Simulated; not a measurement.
Results of a calculation; reference values are marked as such.
Orbital eigenvalues (eV) of neutral lawrencium, [Rn] 5f14 7s2 7p1, at several levels of relativity; Dirac values are averaged over j with weights 2j + 1. Spin-unpolarised spherical Kohn-Sham, BLYP, point nucleus unless stated (finite: rms radius 5.9465 fm), a radial shooting solver on a logarithmic mesh with Libxc functionals. A level marked "c x" has the speed of light scaled by that factor and shares open shells by 2j + 1; other Dirac levels either fill j = l - 1/2 first or share by 2j + 1.

| shell | non-rel. | scalar-rel. | Dirac, 2j+1 shares | Dirac, low j first | change of magnitude, last against first (%) |
|---|---|---|---|---|---|
| 4s | -1569.5 | -2138.2 | -2126.0 | -2125.4 | +35.42 |
| 4p | -1413.2 | -1579.6 | -1620.8 | -1620.1 | +14.64 |
| 4d | -1120.0 | -1115.4 | -1109.9 | -1109.2 | -0.97 |
| 4f | -708.87 | -654.99 | -650.60 | -649.96 | -8.31 |
| 5s | -346.34 | -502.19 | -498.94 | -498.31 | +43.88 |
| 5p | -281.44 | -321.63 | -333.03 | -332.40 | +18.11 |
| 5d | -165.44 | -160.30 | -159.26 | -158.62 | -4.12 |
| 6s | -47.876 | -73.466 | -72.809 | -72.172 | +50.75 |
| 6p | -29.947 | -32.151 | -34.229 | -33.595 | +12.18 |
| 5f | -25.869 | -14.043 | -13.609 | -12.974 | -49.85 |
| 7s | -4.8633 | -6.5049 | -6.4468 | -5.9926 | +23.22 |
| 7p | -2.0825 | -1.7534 | -1.8715 | -1.5692 | -24.65 |

Timing: 4 timed runs behind this took 0.19 to 0.33 s of wall time each, on one thread of Arm Neoverse N1. The hosts were shared with other jobs, which can slow a run.
